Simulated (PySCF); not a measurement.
**Partial charges of `C=C[CH2][GeH2][GeH3]`**

C₃H₁₀Ge₂.
Cartesian coordinates in Å at the PBE0-D3(BJ)/def2-SVP level; atoms count from 1:
```
atom  x, y, z in Å
C1     2.1622    0.1513   -1.0720
C2     1.4926   -0.0922    0.0578
C3     0.7634   -1.3501    0.3793
Ge4   -1.1907   -1.1514    0.1343
Ge5   -2.0169    0.8546    1.2163
H6     2.6505    1.1129   -1.2475
H7     2.2466   -0.6033   -1.8611
H8     1.4382    0.7030    0.8129
H9     0.9282   -1.6575    1.4243
H10    1.0848   -2.1790   -0.2708
H11   -1.4881   -1.0805   -1.3777
H12   -1.9061   -2.3902    0.7175
H13   -1.2124    2.0863    0.7601
H14   -1.8797    0.7327    2.7470
H15   -3.5008    1.0905    0.8803
```

Density: PBE0/pcSseg-1 (PySCF); schemes: Mulliken, IAO, Hirshfeld and ESP-fitted. Isolated species at its PBE0-D3(BJ)/def2-SVP geometry (one conformer only). The calculation is non-relativistic, for germanium too.

Atoms with like bonding are taken together and averaged. At which atom do the 4 schemes differ most?

At C1: from -0.539 (ESP-fitted) to -0.111 e (Hirshfeld), 0.428 e apart.

Do the Mulliken, IAO, Hirshfeld and ESP-fitted schemes agree on where the charge is lowest?

The schemes don't all agree: Mulliken C3 (-0.434); IAO C3 (-0.485); Hirshfeld C3 (-0.143); ESP-fitted C1 (-0.539).

For which atoms does the sign change between the 4 schemes (beyond +0.03 e in one, beyond −0.03 e in another)?

For none.

Give the atomic charges in each scheme.

In e; atoms taken as equivalent share a row and are averaged (×n: the atom named and its like, n in all):

```csv
atom,environment,Mulliken,IAO,Hirshfeld,ESP-fitted
C1,terminal =CH2 carbon,-0.164,-0.328,-0.111,-0.539
C2,alkene CH carbon,-0.238,-0.126,-0.044,-0.070
C3,sp3 carbon bound to germanium,-0.434,-0.485,-0.143,-0.227
Ge4,"germanium bonded to C, Ge and 2 H",+0.170,+0.380,+0.245,+0.264
Ge5,germanium bonded to Ge and 3 H,-0.027,+0.181,+0.194,+0.061
H6,vinylic hydrogen,+0.122,+0.149,+0.045,+0.201
H7,vinylic hydrogen,+0.113,+0.140,+0.042,+0.221
H8,vinylic hydrogen,+0.123,+0.139,+0.041,+0.142
H9/H10,methylene hydrogen,+0.152,+0.153,+0.043,+0.106
H11/H12,Ge–H hydrogen,+0.007,-0.078,-0.074,-0.079
H13/H14/H15,Ge–H hydrogen,+0.006,-0.067,-0.069,-0.035
```

Mean size of the charges over all atoms: IAO 0.173 e, ESP-fitted 0.147 e, Mulliken 0.115 e, Hirshfeld 0.087 e. Each set sums to the total charge, 0, to within 0.001 e. The Hirshfeld scheme weights the molecular density at each point by an atom's share of the summed free-atom densities.

Some averages cover members that differ in this geometry: H11/H12, ESP-fitted -0.092 to -0.067 e.

How closely do the schemes follow one another over all atoms?

Correlation coefficient and root-mean-square difference: IAO with Hirshfeld 0.89, 0.127 e; Mulliken with IAO 0.88, 0.104 e; IAO with ESP-fitted 0.87, 0.103 e; Mulliken with ESP-fitted 0.73, 0.135 e; Hirshfeld with ESP-fitted 0.73, 0.138 e; Mulliken with Hirshfeld 0.60, 0.129 e.

How many electrons does the Hirshfeld scheme count on Ge5?

Z − q = 32 − (+0.194) = 31.806.

Sum the charges by element.

```tsv
element	atoms	Mulliken	IAO	Hirshfeld	ESP-fitted
C	3	-0.837	-0.939	-0.298	-0.836
Ge	2	+0.143	+0.561	+0.439	+0.325
H	10	+0.694	+0.378	-0.141	+0.511
```

The run behind these numbers computed NMR shieldings as well. Time: 25 s of wall time. Hardware: Arm Neoverse V1, one thread, shared host.
